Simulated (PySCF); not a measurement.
## Ionisation energy of Cm⁵⁷⁺ by level of theory

Cm⁵⁷⁺ [Kr] 4d3 (4F) → Cm⁵⁸⁺ [Kr] 4d2 (3F), as a difference of total energies. Calculation: PySCF 2.14, in an even-tempered Gaussian basis (18 s from 8.3 bohr⁻², ratio 2.5; 14 p from 11 bohr⁻², ratio 2.5; 8 d from 11 bohr⁻², ratio 2.5; 4 f from 46 bohr⁻², ratio 2.7; 3 g from 69 bohr⁻², ratio 2.7); scalar relativity by spin-free X2C-1e. Correlated levels: outer shells: [Ar] 3d10 frozen; virtual orbitals above 40 to 60 times the deepest correlated orbital energy dropped. The calculations carry no spin-orbit coupling.

| method | ionisation energy (eV) |
| --- | --- |
| UHF | 3558.3 |
| LDA | 3559.7 |
| PBE | 3559.9 |
| PBE0 | 3559.9 |
| r2SCAN | 3560.4 |
| MP2 (outer shells) | 3558.1 |
| SCS-MP2 (outer shells) | 3558.0 |

Spin-orbit coupling is strong in these open shells (close to jj coupling). The scalar numbers leave it out and a first-order estimate fails, so it can dominate the gap to the real levels.

Breit and QED terms and the two-electron picture change are absent.

For comparison: 3593 ± 6 eV (theoretical estimate listed by NIST; NIST Atomic Spectra Database, ionization energies).
